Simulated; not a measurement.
The actinium ion Ac13+, 76 electrons, occupied as [Xe] 4f14 5d8. Method: scalar-relativistic Kohn-Sham, SCAN, spin-polarised, spherical densities, finite nucleus; open shells are filled with parallel spins first (spin-orbit coupling, left out, can overturn this in heavy ions); meta-GGA in the generalised Kohn-Sham scheme; Fermi nuclear charge, rms radius 5.6697 fm; computed with a radial shooting solver on a logarithmic mesh with Libxc functionals.

Radial electron density D(r) = 4 pi r^2 rho(r):

```
   r/bohr * D(r) (the largest magnitude, 169, reaches the edge; | marks zero)
 0.001319 |        *
 0.001745 |           *
 0.002327 |                *
 0.003079 |                      *
 0.004074 |                            *
 0.005434 |                                   *
  0.00719 |                                       *
 0.009513 |                                        *
  0.01269 |                                      *
  0.01679 |                                    *
  0.02221 |                                     *
  0.02963 |                                             *
   0.0392 |                                                      *
  0.05186 |                                                     *
  0.06917 |                                             *
  0.09153 |                                             *
   0.1211 |                                                     *
   0.1615 |                                           *
   0.2137 |                               *
   0.2828 |                                    *
   0.3771 |                               *
    0.499 |                *
   0.6603 |          *
   0.8806 |       *
    1.165 |  *
    1.542 *
    2.056 *
    2.721 *
```

D(r) has 4 maxima, at r = 0.00914, 0.0442, 0.124, 0.309 bohr, and minima at 0.0182, 0.0786, 0.221 bohr, inside which lie 1.85, 10.90, 30.14 electrons.

Cost: the calculation behind this took 0.24 s (wall time) on one thread (processor not recorded).
